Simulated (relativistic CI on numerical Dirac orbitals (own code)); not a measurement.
**Electric-dipole lines of Ts53+**

Computed by Dirac-Coulomb-Breit CI, separate exchange-only KLI orbitals for each configuration, a model potential for QED, unscaled Slater integrals (own radial code, finite nucleus).

CI space (outside the closed core [Kr] 4d10): 4f14.5s2.5p2, 4f14.5s2.5p.5d, 4f14.5s.5p3, 4f14.5s2.5d2, 4f14.5p4, 4f14.5s2.5p.5f, 4f14.5s.5p2.5d, 4f14.5s2.5p.5g, 4f14.5s2.5f2, 4f14.5s.5p2.5f, 4f14.5p2.5d2, 4f12.5s2.5p4, 4f14.5s2.5d.5f, 4f14.5s.5p2.5g, 4f14.5s2.5p.6s, 4f14.5s2.5g2, 4f13.5s2.5p3, 4f14.5s.5p.5d2, 4f14.5p3.5d, 4f14.5s2.5d.6s, 4f13.5s.5p4, 4f14.5p2.5f2, 4f14.5s2.5d.5g, 4f14.5s2.5p.6p, 4f14.5s.5p.5d.5f, 4f14.5p3.5f, 4f14.5s2.5f.6s, 4f14.5s2.5f.5g, 4f14.5p2.5g2, 4f14.5s.5p.5d.6s, 4f13.5s2.5p.5d2, 4f14.5s2.5p.6d, 4f14.5p3.6s, 4f14.5s.5p2.6s, 4f13.5s.5p3.5d, 4f14.5s2.6s2. Levels of other configurations are missing.

| λ vac (nm) | Lower | Upper | A (s⁻¹) | gf | Branching (%) |
| --- | --- | --- | --- | --- | --- |
| 2.1680 | 4f14.5s2.5p.5d 3F°_2 [6] | 4f14.5s2.5d2 3F_2 [83] | 1.05e+13 | 3.69e+00 | 45.3 |
| 2.1861 | 4f14.5s.5p2.5d 3D_2 [11] | 4f14.5s.5p.5d2 3D°_2 [121] | 1.94e+13 | 6.94e+00 | 90.0 |
| 2.1885 | 4f14.5s2.5p2 3P_0 [1] | 4f14.5s2.5p.5d 3D°_1 [7] | 1.65e+13 | 3.54e+00 | 99.6 |
| 2.1886 | 4f14.5s2.5p2 3P_1 [2] | 4f14.5s2.5p.5d 3P°_1 [33] | 1.01e+13 | 2.17e+00 | 86.5 |
| 2.1946 | 4f14.5s.5p3 1P°_1 [5] | 4f14.5s.5p2.5d 3F_2 [64] | 1.13e+13 | 4.09e+00 | 51.7 |
| 2.1970 | 4f14.5s2.5p.5f 3G_4 [22] | 4f14.5s2.5d.5f 3H°_5 [245] | 1.11e+13 | 8.80e+00 | 92.2 |
| 2.1986 | 4f14.5s2.5p2 3P_1 [2] | 4f14.5s2.5p.5d 3D°_2 [30] | 6.06e+12 | 2.19e+00 | 43.9 |
| 2.1992 | 4f14.5s.5p3 3P°_2 [4] | 4f14.5s.5p2.5d 3D_2 [58] | 1.14e+13 | 4.14e+00 | 89.9 |
| 2.2031 | 4f14.5s.5p2.5d 3D_3 [13] | 4f14.5s.5p.5d2 3F°_4 [154] | 1.27e+13 | 8.33e+00 | 94.4 |
| 2.2033 | 4f14.5s.5p3 1P°_1 [5] | 4f14.5s.5p2.5d 3D_1 [62] | 1.47e+13 | 3.21e+00 | 66.8 |
| 2.2035 | 4f14.5s2.5p2 1D_2 [3] | 4f14.5s2.5p.5d 3F°_3 [32] | 1.05e+13 | 5.35e+00 | 99.9 |
| 2.2063 | 4f14.5s2.5p.5d 3F°_3 [9] | 4f14.5s2.5d2 1G_4 [95] | 1.12e+13 | 7.35e+00 | 94.0 |
| 2.2067 | 4f14.5s.5p2.5d 3D_3 [13] | 4f14.5s.5p.5d2 3D°_3 [152] | 1.26e+13 | 6.42e+00 | 91.5 |
| 2.2068 | 4f14.5s.5p2.5d 3D_2 [15] | 4f14.5s.5p.5d2 3G°_3 [162] | 1.24e+13 | 6.33e+00 | 87.7 |
| 2.2078 | 4f14.5s.5p3 3P°_2 [4] | 4f14.5s.5p2.5d 3D_3 [56] | 7.88e+12 | 4.03e+00 | 71.9 |
| 2.2129 | 4f14.5s2.5p2 1D_2 [3] | 4f14.5s2.5p.5d 3D°_2 [30] | 7.71e+12 | 2.83e+00 | 55.9 |
| 2.2164 | 4f14.5s2.5p.5f 3G_3 [16] | 4f14.5s2.5d.5f 3H°_4 [230] | 1.24e+13 | 8.22e+00 | 97.8 |
| 2.2303 | 4f14.5s2.5p.5d 3D°_1 [7] | 4f14.5s2.5d2 3F_2 [83] | 1.20e+13 | 4.47e+00 | 51.8 |
| 2.4174 | 4f13.5s2.5p3 3G_5 [26] | 4f13.5s.5p4 3G°_5 [227] | 9.38e+12 | 9.04e+00 | 70.3 |
| 2.4595 | 4f14.5s2.5p2 3P_1 [2] | 4f14.5s.5p3 3S°_1 [23] | 8.53e+12 | 2.32e+00 | 99.2 |
| 2.4673 | 4f14.5s2.5p.5d 3F°_2 [6] | 4f14.5s.5p2.5d 3G_3 [60] | 6.11e+12 | 3.91e+00 | 57.5 |
| 2.4760 | 4f14.5s2.5p2 1D_2 [3] | 4f14.5s.5p3 1D°_2 [24] | 9.62e+12 | 4.42e+00 | 97.3 |
| 2.4823 | 4f14.5s2.5p.5d 3D°_1 [7] | 4f14.5s.5p2.5d 3F_2 [64] | 9.51e+12 | 4.39e+00 | 43.4 |
| 2.5149 | 4f14.5s2.5p.5d 3P°_2 [8] | 4f14.5s.5p2.5d 3D_3 [78] | 7.46e+12 | 4.95e+00 | 87.2 |
| 4.2305 | 4f14.5s2.5p.5d 3F°_2 [6] | 4f14.5s2.5p.5f 3G_3 [16] | 1.84e+12 | 3.45e+00 | 96.8 |
| 4.7496 | 4f14.5s2.5p2 3P_2 [12] | 4f14.5s2.5p.5d 3D°_3 [47] | 2.53e+12 | 5.98e+00 | 97.2 |
| 4.8617 | 4f14.5s2.5p2 3P_1 [2] | 4f14.5s2.5p.5d 3P°_2 [8] | 1.32e+12 | 2.34e+00 | 88.1 |
| 4.8869 | 4f14.5s.5p3 3P°_2 [4] | 4f14.5s.5p2.5d 3D_3 [13] | 1.16e+12 | 2.91e+00 | 93.7 |
| 4.9177 | 4f14.5s2.5p2 1D_2 [3] | 4f14.5s2.5p.5d 3F°_3 [9] | 1.22e+12 | 3.10e+00 | 100.0 |
| 5.0499 | 4f14.5s2.5p.5d 3F°_3 [9] | 4f14.5s2.5p.5f 3G_4 [22] | 1.19e+12 | 4.10e+00 | 99.9 |

Terms are leading LS components. Brackets give the number of a level in order of energy, since labels repeat. The list gives strong lines, with weight on those to low levels, without lines whose two gauges differ by over a factor of 2.5, among the lowest 400 of 2822 levels, so that lines to higher ones, which can be the strongest, are missing. Levels whose partners in the same complex of configurations lie outside the list can be far off, and so can their lines. Rates are taken at the computed energies, electric ones in the length gauge.

At this charge energies of transitions that change n are usually good to better than 1 %, and those within a shell (Δn = 0) to a few per cent.

Problem. From the table, what is the radiative lifetime of 4f14.5s2.5d2 3F_2?

Solution. The listed rates from this level add up to about 2.24e+13 s⁻¹, 97 % of its decay; with all channels τ = 4.33e-14 s.

LS names give the leading component of a level, which can be under half, so a name can repeat, a term be missing and a line seem to break the LS rules.

Timing: the run behind this needed 5.7 s on one thread (processor not recorded).
